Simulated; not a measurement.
Values are calculated unless marked as measured or tabulated.
Ionisation ladder of thorium, from Th I to Th XXII. Each ion is in the ground configuration listed by NIST, and IE = E(next ion) - E(this ion). Code: a radial shooting solver on a logarithmic mesh with Libxc functionals. Model: scalar-relativistic Kohn-Sham, BLYP, spin-polarised, spherical densities, finite nucleus; open shells are filled with parallel spins first (spin-orbit coupling, left out, can overturn this in heavy ions); Fermi nuclear charge, rms radius 5.7848 fm.

species	configuration	E (hartree)	IE, Delta-SCF (eV)	-e(HOMO) (eV)	HOMO	<r> HOMO (bohr)	IE, NIST (eV)	kind	error (eV)
Th I	[Rn] 6d2 7s2	-26434.6964	6.261	3.175	6d up	3.12	6.307	exp.	-0.045
Th II	[Rn] 6d1 7s2	-26434.4663	11.915	9.533	6d up	2.85	12.1	exp.	-0.185
Th III	[Rn] 5f1 6d1	-26434.0284	17.731	13.824	5f up	1.66	18.32	semi-emp.	-0.589
Th IV	[Rn] 5f1	-26433.3768	29.208	22.742	5f up	1.58	28.65	exp.	+0.560
Th V	[Rn]	-26432.3034	60.589	54.825	6p	1.81	58	theory	+2.589
Th VI	[Hg] 6p5	-26430.0768	72.391	66.480	6p down	1.77	69	theory	+3.291
Th VII	[Hg] 6p4	-26427.4165	84.504	78.438	6p down	1.73	82	theory	+2.504
Th VIII	[Hg] 6p3	-26424.3110	99.908	93.493	6p up	1.69	95	theory	+4.908
Th IX	[Hg] 6p2	-26420.6395	112.99	106.48	6p up	1.66	118	theory	-5.0
Th X	[Hg] 6p1	-26416.4870	126.23	119.67	6p up	1.63	133	theory	-6.8
Th XI	[Hg]	-26411.8479	168.85	161.28	6s	1.41	165	theory	+3.8
Th XII	[Xe] 4f14 5d10 6s1	-26405.6430	185.80	178.02	6s up	1.39	181	theory	+4.8
Th XIII	[Xe] 4f14 5d10	-26398.8149	265.12	253.37	5d	0.897	262	theory	+3.1
Th XIV	[Xe] 4f14 5d9	-26389.0719	289.19	277.25	5d down	0.885	285	theory	+4.2
Th XV	[Xe] 4f14 5d8	-26378.4443	313.66	301.54	5d down	0.874	310	theory	+3.7
Th XVI	[Xe] 4f14 5d7	-26366.9177	338.49	326.20	5d down	0.863	336	theory	+2.5
Th XVII	[Xe] 4f14 5d6	-26354.4785	363.68	351.23	5d down	0.853	362	theory	+1.7
Th XVIII	[Xe] 4f14 5d5	-26341.1135	396.15	383.21	5d up	0.841	389	theory	+7.2
Th XIX	[Xe] 4f14 5d4	-26326.5551	422.73	409.62	5d up	0.832	424	theory	-1.3
Th XX	[Xe] 4f14 5d3	-26311.0202	449.62	436.38	5d up	0.823	451	theory	-1.4
Th XXI	[Xe] 4f14 5d2	-26294.4968	476.80	463.44	5d up	0.814	480	theory	-3.2
Th XXII	[Xe] 4f14 5d1	-26276.9748	504.19	490.75	5d up	0.805	508	theory	-3.8

Reference values: NIST Atomic Spectra Database (exp. = measured, semi-emp. = semi-empirical, theory = theoretical value adopted there). Errors are taken from the NIST values before rounding. The ionisation energy per charge of the ion left behind rises most, in proportion, at Th V ([Rn]), from 7.302 to 12.118 eV. Against the entries that are not theoretical the mean signed error is -0.9 % and the largest -3.2 %. Open shells are spherical and high-spin; term and fine-structure splittings are not resolved. Spin-orbit splitting is averaged out at the scalar-relativistic level.

Run times: 23 timed runs behind this took 0.27 to 3.8 s of wall time each (median 0.31 s), on one thread (processor not recorded).
